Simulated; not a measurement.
Values are calculated unless marked as measured or tabulated.
Cf29+, 69 electrons, occupied as [Xe] 4f14 5d1. Level of theory: Dirac Kohn-Sham, relativistic LDA (MacDonald-Vosko exchange, VWN5 correlation), spin-unpolarised, spherical densities, finite nucleus; open shells fill j = l - 1/2 first; Fermi nuclear charge, rms radius 5.84 fm (estimated from 0.836 A^(1/3) + 0.57 fm) (a radial shooting solver on a logarithmic mesh with Libxc functionals).

Normalised radial functions P(r) = r R(r) (large component), r in bohr:

r,5p1/2
0.0005131,0.0233
0.0006681,0.0292
0.0008699,0.0367
0.001133,0.0461
0.001475,0.0583
0.001921,0.0741
0.002501,0.0948
0.003256,0.1219
0.00424,0.1574
0.005521,0.2031
0.00719,0.2602
0.009362,0.3283
0.01219,0.4022
0.01587,0.4692
0.02067,0.5046
0.02691,0.4708
0.03505,0.3250
0.04563,0.0443
0.05942,-0.3278
0.07737,-0.6382
0.1007,-0.6470
0.1312,-0.1932
0.1708,0.5450
0.2224,0.9806
0.2896,0.5580
0.3771,-0.5667
0.4911,-1.4948
0.6395,-1.5027
0.8327,-0.8379
1.084,-0.2548
1.412,-0.0376
1.838,-0.0023

5p1/2: eigenvalue -1052.7 eV, 3 radial nodes at r = 0.0472, 0.141, 0.333 bohr, <r> = 0.572 bohr, 90 % of the charge inside 0.803 bohr.

The calculation behind this took 0.15 s on one thread (processor not recorded).
